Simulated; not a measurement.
Consider the redistribution: `[OH][Ti]([F])([F])[F]` + `[AlH2][BH]C[SeH]` → `[OH][Ti]([F])([F])[SeH]` + `FC[BH][AlH2]`.

Calculated with an electronic-structure code (gas phase, PBE0-D4/def2-TZVP geometries, no zero-point term in ΔE). CBS: MP2 limit from def2 TZ/QZ plus the TZ coupled-cluster correction, frozen cores. Functionals use def2-TZVPP. B3LYP here is the variant with VWN-RPA as its local correlation; programs differ in this. For Se, Ti outer-core shells are correlated without core-valence functions, which leaves a few kJ/mol of doubt a bond. Scalar relativity is left out up to krypton. Each species was taken in one conformer, which may not be the lowest. Close contacts that the SMILES don't draw, and that count in the energies: Se···Al 2.75 Å in `[AlH2][BH]C[SeH]`; Al···F 2.14 Å in `FC[BH][AlH2]`.

Is it downhill or uphill in electronic energy at CCSD(T)/CBS, and by how much? (Best estimate.)

The calculation gave: Uphill: ΔE = +116.5 kJ/mol.

What do these levels give: PBE-D4, PBE0-D4, B3LYP-D4, ωB97X-V, PBE, r2SCAN, HF/def2-TZVPP, SCS-MP2/def2-TZVPP, CCSD/def2-TZVPP, CCSD(T)/def2-TZVPP, MP2/def2-QZVPP, CCSD/CBS(def2)? (Best estimate.)

Computed: PBE-D4 118.6, PBE0-D4 121.1, B3LYP-D4 110.2, ωB97X-V 120.7, PBE 115.9, r2SCAN 113.1, HF/def2-TZVPP 113.5, SCS-MP2/def2-TZVPP 122.3, CCSD/def2-TZVPP 124.6, CCSD(T)/def2-TZVPP 120.5, MP2/def2-QZVPP 121.8, CCSD/CBS(def2) 120.6 kJ/mol.

Largest T1 diagnostic among the species: 0.023, so the coupled-cluster value is less sure than usual.

The D4 term adds +4.4 kJ/mol with B3LYP and +2.2 kJ/mol with PBE0; it sums over pairs of atoms, weighted by their polarisabilities, and B3LYP, whose exchange is more repulsive, gets the larger term. In def2-TZVPP, CCSD(T) changes the Hartree–Fock value by +7.0 kJ/mol (the triples alone add −4.1 kJ/mol) and MP2 changes it by +10.4 kJ/mol.

Wall times of runs on species here (6 to 10 atoms): PBE-D4/def2-TZVPP single point (4 runs), 1.8 to 4 s each on 2 to 4 threads; B3LYP-D4/def2-TZVPP single point (4 runs), 3.3 to 8.5 s each on 2 to 4 threads; PBE0-D4/def2-TZVP relaxation (4 runs), 16 to 49 s each on 2 to 4 threads, plus one NVIDIA H100 GPU for one of the runs; CCSD(T)/def2-TZVPP single point (4 runs), 3.8 s to 1.9 min each on 2 to 4 threads, plus one NVIDIA H100 GPU for one of the runs. They ran on various AMD EPYC and Arm Neoverse processors. The hosts and some GPUs were shared, and the program was a development build.
